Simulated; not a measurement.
`C[Si](O)(F)[SiH3]` + `F[SiH]1CO1` → `O[Si](F)(F)[SiH3]` + `C[SiH]1CO1` at 400 K and 1 bar (redistribution).

Isolated molecules relaxed with PBE0-D4/def2-TZVP; ΔE leaves out vibrations. CCSD(T)/CBS is the MP2 limit (def2-TZVPP, def2-QZVPP) plus CCSD(T) − MP2 in def2-TZVPP, frozen cores. This one scheme is used for every species. Each species was taken in one conformer, which may not be the lowest.

```csv
species,CCSD(T)/CBS energy (Eh),H − E (kJ/mol),S (J/(mol·K))
`C[Si](O)(F)[SiH3]`,-795.51911,248.1,421.0
`F[SiH]1CO1`,-503.94479,132.9,308.3
`O[Si](F)(F)[SiH3]`,-855.51273,154.9,397.5
`C[SiH]1CO1`,-443.95856,226.0,333.5
```

H − E and S are ideal-gas, rigid-rotor, harmonic terms from PBE0-D4/def2-TZVP, for one conformer and one mirror image of each species. 1 Eh = 2625.50 kJ/mol, R = 8.31446 J/(mol·K).

Q: By hand: ΔE, ΔH, ΔS and ΔG.

A: ΔE = (-855.51273) + (-443.95856) − (-795.51911) − (-503.94479) = -0.00739 Eh = -19.4 kJ/mol. Δ(H − E) = 154.9 + 226.0 − 248.1 − 132.9 = -0.1, so ΔH = -19.5 kJ/mol. ΔS = 397.5 + 333.5 − 421.0 − 308.3 = 1.7 J/(mol·K). ΔG = -19.5 − 400 × (1.7)/1000 = -20.2 kJ/mol.

Q: By hand: the equilibrium constant, and the temperature at which ΔG would vanish if ΔH and ΔS stayed fixed.

A: log₁₀ K = −ΔG/(RT ln 10) = 2.6. ΔH and −TΔS have one sign here, so there is no such temperature.

The number of gas molecules stays the same, so ΔS is small and ΔH decides. A doubt of 5 kJ/mol in ΔE shifts log₁₀ K by 0.7 here. Other conformers and mirror images would add mixing entropy, several J/(mol·K) or more a flexible species. These are equilibria of isolated gas molecules and say nothing of rates. Largest T1 diagnostic: 0.013 (customary marks: 0.02 for closed shells, 0.045 for open ones).

ΔS is within the doubt of such terms, so its sign, and with it that verdict, could turn.

Wall-clock times of runs on species here (7 to 12 atoms): PBE0-D4/def2-TZVPP single point (4 runs), 1.9 to 3.7 s each on 2 to 4 threads; PBE0-D4/def2-TZVP vibrational analysis (4 runs), 34 s to 2.9 min each on 2 to 4 threads, plus one NVIDIA H100 GPU for one of the runs. They ran on various AMD EPYC and Arm Neoverse processors. The hosts and some GPUs were shared, so the times are rough. The program was a development build.
